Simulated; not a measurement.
Species: Mn. Configuration: [Ar] 3d5 4s2. Method: scalar-relativistic Kohn-Sham, BLYP, spin-polarised, spherical densities, point nucleus; open shells are filled with parallel spins first; computed with a radial shooting solver on a logarithmic mesh with Libxc functionals.

Normalised radial functions P(r) = r R(r), r in bohr:

```
   r/bohr * 3s down, o 3p down, + 4s up (the largest magnitude, 1.19, reaches the edge; | marks zero, & curves that meet)
 0.003537                             o+*
 0.004718                             o+ *
 0.006293                             o+  *
 0.008326                             o+  *
   0.0111                             o+   *
  0.01481                             |o+   *
   0.0196                             |o+    *
  0.02614                             | &     *
  0.03486                             | +o    *
  0.04613                             | +  o *
  0.06152                             |+  *  o
   0.0814                             &         o
   0.1086                       *   + |           o
   0.1448                 *        +  |            o
   0.1916              *          +   |           o
   0.2555                  *       +  |     o
   0.3408                          o  &
    0.451               o             |   +         *
   0.6015      o                      |     +                  *
   0.8022    o                        |    +                     *
    1.061        o                    +                    *
    1.416                o     +      |          *
    1.888                +      o     |   *
    2.498               +           o |*
    3.332                 +           &
    4.444                     +       &
     5.88                         +   &
    7.843                            +&
    10.46                             &
    13.84                             &
```

3s down: eigenvalue -81.972 eV, 2 radial nodes at r = 0.0795, 0.343 bohr, <r> = 0.855 bohr, 90 % of the charge inside 1.28 bohr. 3p down: eigenvalue -50.893 eV, 1 radial node at r = 0.312 bohr, <r> = 0.912 bohr, 90 % of the charge inside 1.41 bohr. 4s up: eigenvalue -5.313 eV, 3 radial nodes at r = 0.0792, 0.334, 1.05 bohr, <r> = 3.03 bohr, 90 % of the charge inside 4.63 bohr.

Timing: the calculation behind this took 0.24 s on one thread of Arm Neoverse N1. The host was shared with other jobs, which can slow a run.
